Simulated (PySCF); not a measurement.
Radial density of Bh⁷³⁺ (bohrium, charge +73)

UHF, [Ar] 3d10 4s2 4p4, high-spin 3P determinant. Calculation: PySCF 2.14, in an uncontracted even-tempered set (17 s from 13 bohr⁻², ratio 2.5; 14 p from 17 bohr⁻², ratio 2.5; 7 d from 30 bohr⁻², ratio 2.5; 4 f from 83 bohr⁻², ratio 2.7; 4 g from 120 bohr⁻², ratio 2.7); scalar relativity by spin-free X2C-1e.

| r (bohr) | 4πr²ρ (e/bohr) | 4πr²(ρα − ρβ) |
| --- | --- | --- |
| 0.0149 | 141.4 | 2.0069 |
| 0.0251 | 200.2 | 2.6681 |
| 0.0422 | 194.8 | 0.3029 |
| 0.0710 | 163.2 | 2.9680 |
| 0.119 | 166.1 | 1.6279 |
| 0.201 | 53.89 | 8.2556 |
| 0.338 | 13.62 | 5.0658 |
| 0.568 | 0.08679 | 0.0302 |

Densities and radii are taken from the X2C orbitals without a picture-change correction, which distorts them close to the nucleus.

Spin-orbit coupling is strong in this species (close to jj coupling), so the high-spin LS determinant is a model state, not a physical level.
